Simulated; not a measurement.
All-electron atom: the berkelium ion Bk64+ in [Ar] 3d10 4s2 4p3.

Method: non-relativistic Kohn-Sham, exchange-only LDA, spin-polarised, spherical densities, point nucleus; open shells are filled with parallel spins first (spin-orbit coupling, left out, can overturn this in heavy ions); relativity is left out, which matters for an element this heavy; computed with a radial shooting solver on a logarithmic mesh with Libxc functionals.

Energy parts (hartree):
total: -25570.6330
kinetic: 25570.6330
electron-nucleus: -54984.9432
Hartree: 4143.8174
exchange: -300.1403

Orbitals (lengths in bohr, moments of r in powers of bohr):
orbital  occ.  eigenvalue (hartree)      <r^2>
1s up       1             -4263.310  0.0003246
1s down     1             -4263.135  0.0003246
2s up       1             -864.9169   0.004942
2s down     1             -864.8112   0.004942
2p up       3             -843.4967   0.003620
2p down     3             -843.3496   0.003621
3s up       1             -319.8590    0.02834
3s down     1             -319.6710    0.02831
3p up       3             -309.7495    0.02566
3p down     3             -309.5563    0.02563
3d up       5             -291.2966    0.01916
3d down     5             -291.1328    0.01914
4s up       1             -163.0287     0.1015
4s down     1             -162.2925     0.1016
4p up       3             -158.4116    0.09838
4p down     0             -157.6809    0.09842

The highest occupied level is 4p up at -4310.6 eV. Spin moment in Bohr magnetons: 3. The spin density at the nucleus is -14.73 e/bohr^3 (1s -10.73, 2s 0.79, 3s -6.15, 4s 1.36). Summed over all electrons, <r^2> = 0.9326 bohr^2, which gives a Langevin (diamagnetic) susceptibility term of -0.739 x 10^-6 cm^3/mol. The density falls to 0.001 e/bohr^3 at r = 0.75 bohr. The electron density at the nucleus is 6.605e+05 e/bohr^3.

Timing: the calculation behind this needed 0.21 s on one thread (processor not recorded).
